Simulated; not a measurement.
Reactions of ClF$_{2}$HSi, SMILES `F[SiH](F)Cl`.

Calculated with an electronic-structure code (gas phase, PBE0-D4/def2-TZVP geometries, no zero-point term in ΔE). CCSD(T)/CBS adds triple-zeta CCSD(T) − MP2 to the extrapolated MP2 energy (def2 sets, frozen cores). This one scheme is used for every species. DFT in def2-TZVPP. No spin–orbit coupling; open shells (•) take unrestricted orbitals. Elements past krypton have def2 core potentials. For I outer-core shells are correlated without core-valence functions, which leaves a few kJ/mol of doubt a bond. One conformer a species, not always the lowest.

```csv
reaction,CCSD(T)/CBS(def2) (kcal/mol)
`F[SiH](F)Cl` + `C=CCC(F)Cl` → `C=CC[SiH](F)Cl` + `FC(F)Cl`,42.0
`F[SiH](F)Cl` + HI → `F[SiH](Cl)I` + H–F,16.0
`F[SiH](F)Cl` + `[CH3]`• → `F[Si](F)Cl`• + CH₄,?
`F[SiH](F)Cl` + BH₃ → `B[SiH](F)Cl` + H–F,40.4
`F[SiH](F)Cl` + `O[SiH](O)O` → `O[SiH](O)O[SiH](F)F` + HCl,-9.0
```

Q: Fill in the missing values. (Best estimate.)

A: The calculation gave: `F[SiH](F)Cl` + `[CH3]`• → `F[Si](F)Cl`• + CH₄: -9.4 kcal/mol.

Largest T1 diagnostic: 0.013, for `F[Si](F)Cl`•.

Wall-clock times of runs on species here: PBE0-D4/def2-TZVP vibrational analysis (14 runs), 1.2 s to 4 min each. They ran on 2 to 4 threads of Arm Neoverse V2 (where recorded), plus one NVIDIA H100 GPU for one of the runs. Some shared hosts and GPUs; development build.
